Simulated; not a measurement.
Reactions of C$_{2}$H$_{8}$BFSi, SMILES `BC(F)C[SiH3]`.

Calculated with an electronic-structure code (gas phase, PBE0-D4/def2-TZVP geometries, no zero-point term in ΔE). CCSD(T)/CBS adds triple-zeta CCSD(T) − MP2 to the extrapolated MP2 energy (def2 sets, frozen cores). This one scheme is used for every species. Triplets are unrestricted, without spin–orbit coupling. Elements past krypton have def2 core potentials. For Se, Te outer-core shells are correlated without core-valence functions, which leaves a few kJ/mol of doubt a bond. Scalar relativity is left out up to krypton. One conformer a species, not always the lowest. Close contacts that the SMILES don't draw, and that count in the energies: Cl···B 2.15 Å in `BC(F)Cl`.

Q: Order these by ΔE at CCSD(T)/CBS, lowest first. (An estimate is asked.)
A. `BC(F)C[SiH3]` + `O=CO` → `BC(F)OC=O` + `C[SiH3]`
B. `BC(F)C[SiH3]` + `NB[SeH]` → `NB[Se][SiH3]` + `BC(C)F`
C. `BC(F)C[SiH3]` + H₂ → `BCC[SiH3]` + H–F
D. `BC(F)C[SiH3]` + HCl → `BC(F)CCl` + SiH₄
E. `BC(F)C[SiH3]` + `C=N` → `BC(F)CN=C` + SiH₄
F. `BC(F)C[SiH3]` + `N[SiH2][TeH]` → `B[Te][SiH2]N` + `FCC[SiH3]`
G. `BC(F)C[SiH3]` → `BC(F)[SiH3]` + `[CH2]` (triplet)
H. `BC(F)C[SiH3]` + HCl → `BC(F)Cl` + `C[SiH3]`

A: C (-1.08 eV), F (-0.82 eV), B (-0.70 eV), H (+0.07 eV), A (+0.32 eV), E (+0.53 eV), D (+0.62 eV), G (+4.58 eV).

Largest T1 diagnostic: 0.016, for `O=CO`.

Wall times of runs on species here (2 to 13 atoms): PBE0-D4/def2-TZVP relaxation (21 runs), 0.15 to 96 s each; PBE0-D4/def2-TZVP vibrational analysis (17 runs), 0.15 s to 5.4 min each. They ran on 2 to 4 threads of various AMD EPYC, Arm Neoverse and Intel Xeon processors (where recorded). Some hosts were shared, so the times are rough. The program was a development build.
